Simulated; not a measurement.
Input (RPA@PBE/cc-pVTZ):

Input:
```yaml
crystal:
  periodic: [false, false, false]
  atoms:
    - {symbol: C, position_ang: [2.80059054, 0.24587637, 0.70922342]}
    - {symbol: C, position_ang: [1.56186541, 0.66513549, 0.00975163]}
    - {symbol: C, position_ang: [0.57205507, -0.50837076, -0.23927506]}
    - {symbol: C, position_ang: [-0.63690644, -0.06567016, -1.00379134]}
    - {symbol: C, position_ang: [-1.88965206, 0.02245386, -0.56133176]}
    - {symbol: C, position_ang: [-2.40220536, -0.31909730, 0.80332460]}
    - {symbol: H, position_ang: [2.89202742, 0.32411461, 1.78383050]}
    - {symbol: H, position_ang: [3.58488092, -0.27594533, 0.17653885]}
    - {symbol: H, position_ang: [1.03666512, 1.43303674, 0.58284631]}
    - {symbol: H, position_ang: [1.80533944, 1.10706321, -0.96284191]}
    - {symbol: H, position_ang: [0.29999674, -0.95094748, 0.71899688]}
    - {symbol: H, position_ang: [1.09756674, -1.28465002, -0.80410270]}
    - {symbol: H, position_ang: [-0.44464534, 0.23904354, -2.02938389]}
    - {symbol: H, position_ang: [-2.64183582, 0.38094661, -1.25864209]}
    - {symbol: H, position_ang: [-1.61740968, -0.65851757, 1.47736110]}
    - {symbol: H, position_ang: [-2.88581117, 0.54884458, 1.26090534]}
    - {symbol: H, position_ang: [-3.16125713, -1.10495370, 0.74708269]}
basis:
  gaussian:
    orbitals: cc-pVTZ
hamiltonian:
  xc: pbe
magnetization: {spin_polarized: true, initial_magnetization: 1}
correlation: {method: rpa, electrons: outside_noble_gas}
```

End of the output:

```
integrals: 1.15 GiB planned
1877 factors; integrals over basis functions are off by at most 1.1e-3 eV
0.43 GiB of the device are held for the grids
1.87 GiB of device memory are held for the factors and their scratch space
mean field: 2.49 GiB planned
mean field evaluation 1: about -6373.7234 eV, gradient 6.2e1 eV
mean field evaluation 2: about -6373.7037 eV, gradient 6.2e1 eV
mean field evaluation 4: about -6391.8780 eV, gradient 1.1e1 eV
mean field evaluation 8: about -6392.4828 eV, gradient 1.7e-1 eV
mean field evaluation 16: about -6392.4806 eV, gradient 5.4e-4 eV
mean field -6392.48058249 eV, -234.9193284276 hartree, gradient 3.7e-6 eV, S^2 0.753645; 0 other end points of the search recorded, 0 dependent functions left out
6 core orbitals not correlated
reference -6355.79345284 eV, -233.5711012804 hartree; 18, 17 occupied and 310, 311 virtual orbitals, 1877 factors
Total energy: -6401.73204142 eV, -235.2593132724 hartree
```

It need not be the lowest isomer of its formula.
